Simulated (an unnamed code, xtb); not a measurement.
One start relaxed at several levels (xtb for GFN2-xTB, else the unnamed code in def2-TZVP; correlated levels with the program's default frozen cores; the unnamed code runs restricted): CH5NSi2 (intended: SMILES [SiH3]C1=N[SiH2]1), every atom displaced at random, sigma 0.20 A.

```xyz
9

Si     0.1741    -1.1446     0.9434
C      0.3289     0.2607     0.1452
N      1.0981     1.7776    -0.0222
Si    -0.2374     1.2176    -1.4209
H      1.2147    -1.6794     0.8641
H     -0.9988    -2.1551     0.4261
H     -0.4487    -0.7409     2.3163
H     -1.5052     1.7254    -0.8387
H      0.3742     0.7386    -2.4133
```
Charge 0, spin multiplicity 1.

MP2 started from a stationary point reached with PBE0/def2-TZVP. Saddle points are followed down their imaginary modes. Bonds are judged by distance (1.2 times the sum of covalent radii, 1.32 for bridging hydrogen, 1.5 where pieces are held stiffly; atoms across a flat four-ring of two O, N, S or halogen bridges, and doubly bridged s-block atoms, are not joined).

| level | first stationary point | lowering from it (kcal/mol) | final structure | point group | C–N bonds (Å) | C–Si bonds (Å) | N–Si bonds (Å) | lowest mode (cm⁻¹) | rough cost (core-s, shared machine) |
|---|---|---|---|---|---|---|---|---|---|
| GFN2-xTB | minimum | 0.0 | same bonds | Cs | 1.290 | 1.849 to 1.873 | 1.781 | 86 | - |
| PBE | minimum | 0.0 | same bonds | Cs | 1.288 | 1.820 to 1.883 | 1.826 | 99 | 300 |
| PBE0 | first-order saddle, 95i cm⁻¹ | 0.9 | same bonds | Cs | 1.279 | 1.801 to 1.875 | 1.795 | 98 | 900 |
| MP2 | minimum | 0.0 | same bonds | Cs | (withheld) | (withheld) | (withheld) | 92 | 1000 (from a pre-relaxed start) |

Question: Estimate the withheld MP2 entries.

Answer: 
- MP2, C–N bonds (Å): 1.300
- MP2, C–Si bonds (Å): 1.807 to 1.878
- MP2, N–Si bonds (Å): 1.812

GFN2-xTB: Another start of this set ends 14.3 kcal/mol lower at this level ([SiH2]=CN=[SiH2]; Cs).
PBE: Another start of this set ends 14.4 kcal/mol lower at this level (C1=N[SiH2][SiH2]1; Cs).
PBE0: Another start of this set ends 15.8 kcal/mol lower at this level (C1=N[SiH2][SiH2]1; Cs).
MP2: Another start of this set ends 12.1 kcal/mol lower at this level (C1=N[SiH2][SiH2]1; Cs).
